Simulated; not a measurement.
Results of a calculation; reference values are marked as such.
All-electron atom: Yb in [Kr] 4d10 4f14 5s2 5p4 6s2 5d2 (not the ground configuration). Code: a radial shooting solver on a logarithmic mesh with Libxc functionals. Model: Dirac Kohn-Sham, exchange-only B88, spin-unpolarised, spherical densities, point nucleus; open shells fill j = l - 1/2 first.

X-ray form factor f0, the Fourier transform of the density (f0(0) = 70):

sin(theta)/lambda (1/angstrom),f0 (electrons)
0.05,68.674
0.1,65.633
0.15,62.184
0.2,58.781
0.25,55.445
0.3,52.176
0.4,46.025
0.5,40.625
0.6,36.004
0.8,28.700
1,23.473
1.25,19.201
1.5,16.552
2,13.054

Run time: the run behind this took 0.18 s of wall time on one thread (processor not recorded).
